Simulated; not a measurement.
Reaction (cleavage of the Al–B bond): `[CH3][Al]([Cl])[BH]O` + CH₃SH → `C[S][Al]([CH3])[Cl]` + `BO`

Program: an electronic-structure code. Geometries: PBE0-D4/def2-TZVP. ΔE: electronic, gas phase. CCSD(T)/CBS is the MP2 limit (def2-TZVPP, def2-QZVPP) plus CCSD(T) − MP2 in def2-TZVPP, frozen cores. This one scheme is used for every species. Functionals use def2-TZVPP. Each species was taken in one conformer, which may not be the lowest.

| species | ωB97X-V energy (Eh) |
| --- | --- |
| `[CH3][Al]([Cl])[BH]O` | -843.85276 |
| CH₃SH | -438.65543 |
| `C[S][Al]([CH3])[Cl]` | -1180.64691 |
| `BO` | -101.91701 |

(1) Work out ΔE.

Largest T1 diagnostic among the species: 0.014.

## Answers

(1) ΔE = (-1180.64691) + (-101.91701) − (-843.85276) − (-438.65543) = -0.05573 Eh = -146.3 kJ/mol. CCSD(T)/CBS gives -151.6 kJ/mol.

The D4 term adds −6.7 kJ/mol with B3LYP and −3.7 kJ/mol with PBE0; it sums over pairs of atoms, weighted by their polarisabilities, and B3LYP, whose exchange is more repulsive, gets the larger term. From PBE to PBE0 (25 % exact exchange), in def2-TZVPP and without D4, ΔE moves by −4.3 kJ/mol.

B3LYP here is the variant with VWN-RPA as its local correlation; programs differ in this.

Wall-clock times of runs on species here (5 to 11 atoms): PBE0-D4/def2-TZVPP single point (4 runs), 0.35 to 2.7 s each; CCSD(T)/def2-TZVPP single point (4 runs), 1.4 to 96 s each. They ran on 2 to 4 threads of Arm Neoverse V1 or Intel Xeon 6975P-C (where recorded). Some hosts were shared, and the program was a development build.
